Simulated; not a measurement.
C2H8OSSi can be A, `[SiH3]OCCS`, or B, `C[SiH](O)CS`.

Gas-phase electronic energies from the program, PBE0-D4/def2-TZVP geometries. CBS: MP2 limit from def2 TZ/QZ plus the TZ coupled-cluster correction, frozen cores. Functionals use def2-TZVPP. Each species was taken in one conformer, which may not be the lowest.

Which isomer does CCSD(T)/CBS put lower? Give the gap. (An estimate is asked.)

The program gave: B, by 135.7 kJ/mol.

Give E(B) − E(A) in kJ/mol with PBE0-D4, ωB97M-V, MP2/def2-TZVPP, CCSD(T)/def2-TZVPP, PBE-D4, r2SCAN-D4, HF/def2-TZVPP. (Best estimate.)

The calculation gave: PBE0-D4 -137.1, ωB97M-V -136.5, MP2/def2-TZVPP -138.4, CCSD(T)/def2-TZVPP -130.1, PBE-D4 -136.9, r2SCAN-D4 -139.1, HF/def2-TZVPP -106.5. None reverses the order clearly.

Largest T1 diagnostic: 0.011.

The D4 term adds −6.7 kJ/mol with B3LYP and −3.5 kJ/mol with PBE0; it sums over pairs of atoms, weighted by their polarisabilities, and B3LYP, whose exchange is more repulsive, gets the larger term. In def2-TZVPP, CCSD(T) changes the Hartree–Fock value by −23.6 kJ/mol (the triples alone add −2.5 kJ/mol) and MP2 changes it by −31.9 kJ/mol.

B3LYP here is the variant with VWN-RPA as its local correlation; programs differ in this.

Wall-clock times of runs on species here (13 atoms): PBE-D4/def2-TZVPP single point (2 runs), 2.8 to 3.7 s each; CCSD(T)/def2-TZVPP single point (2 runs), 3.8 to 5.9 min each. They ran on 4 threads of Arm Neoverse V2 (where recorded). Some hosts were shared, and the program was a development build.
